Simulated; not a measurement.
The input:
Input:
```yaml
crystal:
  periodic: [false, false, false]
  atoms:
    - {symbol: Te, position_ang: [-0.00170000, 0.78910000, 0.00000000]}
    - {symbol: H, position_ang: [-1.13910000, -0.39800000, 0.00000000]}
    - {symbol: H, position_ang: [1.14080000, -0.39100000, 0.00000000]}
basis:
  gaussian:
    orbitals: STO-3G
hamiltonian:
  xc: b3lyp
magnetization: {spin_polarized: false, initial_magnetization: 2}
```

**Question.** This run holds H2Te in a restricted open-shell triplet, an excited state (the ground state is a closed-shell singlet), without relativity. What does it give for the number of basis functions and the total energy?

**Answer.** 
```json
{
 "number_of_basis_functions": "29",
 "total_energy": "-6550.2021 Eh"
}
```
